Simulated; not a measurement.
Reactions of AlBr2F (`[F][Al]([Br])[Br]`).

Gas-phase electronic energies from the program, PBE0-D4/def2-TZVP geometries. CCSD(T)/CBS adds triple-zeta CCSD(T) − MP2 to the extrapolated MP2 energy (def2 sets, frozen cores). This one scheme is used for every species, atoms too. Functionals use def2-TZVPP. B3LYP here is the variant with VWN-RPA as its local correlation; programs differ in this. No spin–orbit coupling; open shells (•) take unrestricted orbitals. Spin–orbit coupling would lower the free atoms: clearly for Br. For Br, K outer-core shells are correlated without core-valence functions, so the limit isn't a true one: a few kJ/mol of doubt a bond, and 10 to 20 or more in all where bonds break to atoms. Scalar relativity is left out up to krypton. One conformer a species, not always the lowest.

| reaction | HF/CBS(def2) (kJ/mol) | B3LYP-D4 (kJ/mol) | ωB97M-V (kJ/mol) | B2PLYP (kJ/mol) |
| --- | --- | --- | --- | --- |
| `[F][Al]([Br])[Br]` → `[F][Al][Br]`• + Br• | 327 | 413 | 432 | 418 |
| `[F][Al]([Br])[Br]` + H₂S → `[F][Al]([SH])[Br]` + HBr | 53 | 41 | 42 | 42 |
| `[F][Al]([Br])[Br]` + `[SH][K]` → `[F][Al]([SH])[Br]` + `[K][Br]` | -77 | -71 | -72 | -71 |
| `[F][Al]([Br])[Br]` + NH₃ → `[NH2][Al]([Br])[Br]` + H–F | 90 | 81 | 79 | 83 |
| `[F][Al]([Br])[Br]` + H₂O → `[OH][Al]([Br])[Br]` + H–F | 48 | 41 | 41 | 42 |
| `[F][Al]([Br])[Br]` + `C[Si](Cl)(Cl)C#N` → `[Cl][Al]([Br])[Br]` + `C[Si](F)(Cl)C#N` | -36 | -24 | -26 | -26 |

Question: Give the CCSD(T)/CBS values in the same order. (Best estimate.)

Answer: the program gave: 446, 43, -64, 78, 42, -25 kJ/mol.

Largest T1 diagnostic: 0.012, for `[F][Al][Br]`•.

Wall-clock times of runs on species here (2 to 9 atoms): PBE0-D4/def2-TZVPP single point (15 runs), 0.15 to 30 s each on 2 to 4 threads; PBE0-D4/def2-TZVP vibrational analysis (14 runs), 0.8 s to 5 min each on 2 to 4 threads, plus one NVIDIA H100 GPU for 2 of the runs. They ran on various AMD EPYC, Arm Neoverse and Intel Xeon processors (where recorded). Some hosts and some GPUs were shared, and the program was a development build.
